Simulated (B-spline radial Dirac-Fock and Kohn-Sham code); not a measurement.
# Compton profile of Cf⁸⁹⁺

System: Cf⁸⁹⁺, configuration [He] 2s2 2p5.

Model: the impulse approximation on Dirac-Fock orbitals of the configuration average with a finite nucleus. Program: a radial finite-basis atomic code. pz is in atomic units of momentum; subshell profiles are per electron, for a selection of subshells; open shells are spread over both j values by their weights.

```tsv
pz	J total	J 1s1/2	J 2s1/2	J 2p1/2	J 2p3/2
0	0.1252	0.00668	0.0236	0.0113	0.0137
1.6	0.1249	0.00668	0.0235	0.0113	0.0137
1.8	0.1248	0.00668	0.0234	0.0113	0.0137
2	0.1247	0.00668	0.0234	0.0113	0.0137
2.5	0.1245	0.00667	0.0233	0.0113	0.0137
3	0.1242	0.00667	0.0231	0.0113	0.0137
4	0.1234	0.00666	0.0228	0.0113	0.0137
5	0.1224	0.00665	0.0223	0.0113	0.0137
7	0.1197	0.00661	0.0211	0.0112	0.0137
10	0.1142	0.00653	0.0187	0.0112	0.0135
15	0.1018	0.00635	0.0141	0.0108	0.0129
20	0.08704	0.00612	0.00962	0.0102	0.0116
30	0.05793	0.00550	0.00353	0.00795	0.00799
40	0.03660	0.00479	0.00118	0.00547	0.00466
60	0.01584	0.00338	0.000578	0.00215	0.00130
100	0.004727	0.00149	0.000388	0.000352	0.000116
```

J(0) = 0.1252. The 2s1/2 subshell gives the largest part, 38 %.

Mean momentum ⟨p⟩ by subshell (a.u.): 1s1/2 127, 2s1/2 45.9, 2p1/2 58.8, 2p3/2 45.6.

Values without a named source are computed, but for edge energies of neutral atoms, which are taken from tables.
